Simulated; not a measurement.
Consider the isomerisation: `[CH3][AlH][GeH2][CH3]` → `[CH3][GeH2][CH2][AlH2]`.

Isolated molecules relaxed with PBE0-D4/def2-TZVP; ΔE leaves out vibrations. CBS: MP2 limit from def2 TZ/QZ plus the TZ coupled-cluster correction, frozen cores. DFT in def2-TZVPP. For Ge outer-core shells are correlated without core-valence functions, which leaves a few kJ/mol of doubt a bond. Scalar relativity is left out up to krypton. One conformer a species, not always the lowest.

```json
{"level": "ωB97M-V", "ΔE (kJ/mol)": "24.9"}
{"level": "CCSD(T)/def2-TZVPP", "ΔE (kJ/mol)": "24.9"}
```

Q: What does CCSD(T)/CBS give? (An estimate is asked.)

A: The calculation gave: +26.3 kJ/mol. The listed levels differ from it by -1.4, -1.4 kJ/mol.

Largest T1 diagnostic among the species: 0.011.

In def2-TZVPP, CCSD(T) changes the Hartree–Fock value by −11.6 kJ/mol (the triples alone add −2.4 kJ/mol) and MP2 changes it by −16.8 kJ/mol. The D4 term adds −5.6 kJ/mol with B3LYP and −2.7 kJ/mol with PBE0; it sums over pairs of atoms, weighted by their polarisabilities, and B3LYP, whose exchange is more repulsive, gets the larger term.

B3LYP here is the variant with VWN-RPA as its local correlation; programs differ in this.

CCSD(T)/CBS has its own doubt, a few kJ/mol and more with outer-core shells, so smaller differences from it don't rank the levels.

Wall times of runs on species here (13 atoms): PBE0-D4/def2-TZVPP single point (2 runs), 3.9 to 4.3 s each; wB97M-V/def2-TZVPP single point (2 runs), 15 to 16 s each; PBE0-D4/def2-TZVP relaxation (2 runs), 29 s to 3.3 min each; CCSD(T)/def2-TZVPP single point (2 runs), 4.2 to 4.4 min each. They ran on 4 threads of Arm Neoverse V1. The hosts were shared, and the program was a development build.
